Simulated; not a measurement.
The same path of ClH + Ge2H6 (10 atoms, charge 0, multiplicity 1) was run twice with different band settings. Lost on the way: Ge1–H2, Cl9–H10. Made: Ge1–Cl9, H2–H10.

All numbers below come from an electronic-structure code, RKS PBE-D4/def2-mTZVP.

Relaxed end points:

```xyz
10
Properties=species:S:1:pos:R:3
Ge -0.183 -0.141 -0.110
H -0.213 -0.162 1.448
H 1.305 -0.178 -0.538
Ge -1.307 1.853 -0.942
H -2.762 1.509 -1.349
H -1.344 2.947 0.150
H -0.564 2.405 -2.182
H -0.872 -1.441 -0.593
Cl 1.683 2.636 1.884
H 1.069 1.506 2.124
```

```xyz
10
Properties=species:S:1:pos:R:3
Ge 0.506 0.265 -0.573
H -0.840 0.849 3.008
H 1.173 -0.290 -1.858
Ge -1.233 1.910 -1.012
H -2.428 1.222 -1.722
H -1.712 2.523 0.324
H -0.670 3.022 -1.926
H 0.056 -0.908 0.332
Cl 2.111 1.285 0.530
H -0.153 1.055 2.788
```

Common settings: movable images 5; climbing image yes; spring 5.0 eV/Å²; start path through a guess of the saddle point; force threshold 0.05 eV/Å; iteration limit 60; end points relaxed.

| run | optimiser | largest step |
| --- | --- | --- |
| 1 | quadratic models (default) | default |
| 2 | fire | 0.5 Å |

(1) What does each run give, and how far can it be trusted?

## Answers

(1) Run 1: converged after 23 iterations, highest image 1.392 eV above the first end. A structure lower than the first end lies on the path between it and the top, so the climb from that side starts below the end, which may itself be a saddle point or a shallow side well. Neighbouring images differ by up to 1.4 eV, so the band resolves the path poorly. A vibrational analysis at the climbing image gives one clearly imaginary mode, 881i cm⁻¹: a first-order saddle point.
Run 2: converged after 44 iterations, highest image 1.434 eV above the first end. Neighbouring images differ by up to 1.4 eV, so the band resolves the path poorly. The order of the stationary point at the top wasn't checked.
The orbitals stay closed-shell, which can raise the energy where a bond breaks towards radicals; this wasn't checked here.

Wall time of the runs: PBE-D4/def2-mTZVP relaxation (2 runs, 10 atoms), 11 to 16 s each; PBE-D4/def2-mTZVP vibrational analysis, 53 s; PBE-D4/def2-mTZVP path search (2 runs, 10 atoms), 2.8 to 4.9 min each. They ran on 4 threads of Arm Neoverse V1. Launch command: `dft run input.yaml --threads 4 --pin off --max-ram 5120MiB --backend cpu --events-out ev --progress --plain --runs-dir out`. The times give a sense of scale, and aren't a controlled comparison. The hosts were shared with other jobs. The program was a development build.
